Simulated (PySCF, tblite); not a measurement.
Isomers of C5H13N2 (doublet state). Calculated harmonic vibrations of the isolated species, GFN2-xTB (tblite), most abundant isotopes, no scaling. Errors from tens to a few hundred cm⁻¹ against measured bands are possible. One conformer each. Open shells enter through the occupations alone, without spin polarisation, and single modes of such species can be off by tens of per cent.

Electronic energies: B3LYP/pcH-1 single points on the GFN2-xTB geometries (PySCF, gas phase).

```
           SMILES  electronic energy, lowest = 0 (kcal/mol)
        CCC[N]CCN                                       4.2
      CC[C](CN)CN                                       2.7
CC[C@@H](N)[CH]NC                                       0.0
       C[CH]CNCCN                                       6.7
```

How do GFN2-xTB zero-point energies change the relative energies?

| SMILES | ZPE (kcal/mol) | of it from modes above 1550 cm⁻¹ | electronic (kcal/mol) | with ZPE, lowest = 0 (kcal/mol) | lowest mode (cm⁻¹) | rings |
| --- | --- | --- | --- | --- | --- | --- |
| CC[C@@H](N)[CH]NC | 110.9 | 59.5 | 0.0 | 0.0 | 42 | 0 |
| CC[C](CN)CN | 111.1 | 61.6 | 2.7 | 2.9 | 13i | 0 |
| CCC[N]CCN | 111.4 | 58.2 | 4.2 | 4.7 | 39 | 0 |
| C[CH]CNCCN | 110.2 | 58.4 | 6.7 | 6.0 | 18i | 0 |

The zero-point energies span 1.2 kcal/mol, from `C[CH]CNCCN` to `CCC[N]CCN`. Slightly imaginary modes are left out of the zero-point energy: `CC[C](CN)CN` 13.2i cm⁻¹ and `C[CH]CNCCN` 17.5i cm⁻¹. The order is unchanged.

And how do the electronic energies of GFN2-xTB itself compare?

`CC[C@@H](N)[CH]NC` 0.6; `CC[C](CN)CN` 11.6; `CCC[N]CCN` 0.0; `C[CH]CNCCN` 12.0 kcal/mol, lowest = 0. Against the energies above, taken from the same isomer `CC[C@@H](N)[CH]NC`, the largest difference is 8.3 kcal/mol.

Wall times with 20 atoms in the input: PySCF (4 runs), 78 to 93 s each. They ran on one thread of Arm Neoverse V1 or Arm Neoverse V2. Each time covers all that its run computed. The hosts were shared, so the times are rough.
